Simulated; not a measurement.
Relaxations of different proposals for one formula. O3Ti2. Multiplicity 1 throughout.

Level of theory: B3LYP (VWN5)-D3(BJ)/def2-TZVP, restricted as run.

```
                                                start                                                                                                                                                                                       first stationary point                                                                                                           final structure  point group  ΔE (kcal/mol)
-  --------------------------------------------------  -----------------------------------------------------------------------------------------------------------------------------------------------------------------------------------------------------------  ------------------------------------------------------------------------------------------------------------------------  -----------  -------------
A         planar ring, atoms in the order Ti-Ti-O-O-O                                                                                                                                                                                                      minimum                                                           planar, 5 bonds (3 O with 2 neighbours, 2 Ti with 2 neighbours)          C2v          252.9
B        zigzag chain, atoms in the order O-O-Ti-O-Ti                                                                                                                                                                                                      minimum                        three-dimensional, 6 bonds (3 O with 2 neighbours, 1 Ti with 2 neighbours, 1 Ti with 4 neighbours)           C1          142.5
C         planar ring, atoms in the order Ti-O-O-O-Ti                                                                                                                                                                                                      minimum                                                           planar, 5 bonds (3 O with 2 neighbours, 2 Ti with 2 neighbours)          C2v          252.9
D      square pyramid, atoms in the order O-Ti-Ti-O-O                                                                                                                                                                           first-order saddle (Cs; mode on O)  three-dimensional, 5 bonds (1 O with 1 neighbour, 2 O with 2 neighbours, 1 Ti with 2 neighbours, 1 Ti with 3 neighbours)           Cs            9.1
E        linear chain, atoms in the order Ti-O-O-Ti-O                                                                                                                                                                                     no bound minimum reached                                                                     same bonds: two pieces, TiO and OTiO, and no O–O bond          C∞v          168.2
F           trapezoid, atoms in the order O-Ti-O-Ti-O                                                                                                                                                                           saddle of order 4 (C2v; mode on O)                         three-dimensional, 8 bonds (1 O with 2 neighbours, 2 O with 3 neighbours, 2 Ti with 4 neighbours)           Cs          114.4
G        zigzag chain, atoms in the order Ti-O-Ti-O-O                                                                                                                                                                                                      minimum                        three-dimensional, 6 bonds (3 O with 2 neighbours, 1 Ti with 2 neighbours, 1 Ti with 4 neighbours)           C1          142.5
H           trapezoid, atoms in the order Ti-Ti-O-O-O  first-order saddle (Cs; mode on O; against the end: Ti–Ti 2.66 against 2.37 Å; O–Ti 1.72/1.76/1.84 against 1.72/1.75/1.92 Å; sorted bond angles differing by up to 53°; O–Ti–Ti–O torsions 0° against 127°)  three-dimensional, 5 bonds (1 O with 1 neighbour, 2 O with 2 neighbours, 1 Ti with 2 neighbours, 1 Ti with 3 neighbours)           C1          185.3
I  trigonal bipyramid, atoms in the order Ti-O-O-O-Ti                                                                                                                                                                                                      minimum  three-dimensional, 5 bonds (1 O with 1 neighbour, 2 O with 2 neighbours, 1 Ti with 2 neighbours, 1 Ti with 3 neighbours)           Cs            9.1
J  trigonal bipyramid, atoms in the order O-O-O-Ti-Ti                                                                                                                                                                                                      minimum                       network as at the start; three-dimensional, 7 bonds (3 O with 2 neighbours, 2 Ti with 4 neighbours)          D3h            0.0
```

A symmetric start tends to keep its symmetry and may stop on a saddle point; such points were followed down their imaginary modes. ΔE is the electronic energy of the final structure above the lowest one found. Bonds are judged by distance (1.2 times the sum of covalent radii, 1.32 for bridging hydrogen, 1.5 where pieces are held stiffly; atoms across a flat four-ring of two O, N, S or halogen bridges, and doubly bridged s-block atoms, are not joined). An optimiser finds the nearest stationary point, so a lower structure may exist.
The multiplicity was held at 1; other spin states were not compared, and one may lie lower.
B, G: The run left the plane of its flat start without a push: numerical noise or an electronic solution of lower symmetry broke it.
